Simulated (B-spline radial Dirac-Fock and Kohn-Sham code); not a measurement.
**Radiative decay of the 2p3/2 hole in Fr**

System: neutral francium, configuration [Rn] 7s1.

The computed values come from a radial atomic solver: independent-particle rates on relativistic LDA orbitals of the hole state (multipoles up to L = 3, Coulomb Auger matrix elements, transition energies from Dirac-Fock).

| line | multipole | energy (eV) | width (meV) | share (%) | tabulated share (%) |
| --- | --- | --- | --- | --- | --- |
| Lℓ | E1 | 10370.7 | 116 | 4.24 | 4.35 |
| L3-M2 | E2 | 10703.0 | 1.44 | 0.0525 | – |
| L3-M3 | E2 | 11361.7 | 1.30 | 0.0474 | – |
| Lα2 | E1 | 11893.4 | 214 | 7.81 | 7.78 |
| Lα1 | E1 | 12028.6 | 1880 | 68.7 | 68.5 |
| Lβ6 | E1 | 13868.6 | 29.5 | 1.07 | 1.09 |
| Lβ15 | E1 | 14422.0 | 41.2 | 1.50 | 1.52 |
| Lβ2 | E1 | 14453.2 | 375 | 13.7 | 13.8 |
| L3-N7 | E2 | 14774.0 | 2.41 | 0.0879 | – |
| Lβ7 | E1 | 14788.4 | 7.06 | 0.258 | 0.259 |
| L3-O4 | E1 | 14964.1 | 6.81 | 0.248 | – |
| Lβ5 | E1 | 14969.1 | 61.8 | 2.25 | – |
| L3-P1 | E1 | – | 1.29 | 0.0471 | – |

The listed lines hold 100.0 % of the radiative rate. A dash stands for an energy that rests on an unreliable hole state. The radiative width is 2.74 eV in the length form and 2.78 eV in the velocity form; the two differ because the transition energies are not eigenvalue differences of the potential that gave the orbitals. Tabulated shares: Scofield radiative rates as tabulated in xraylib 4.2.
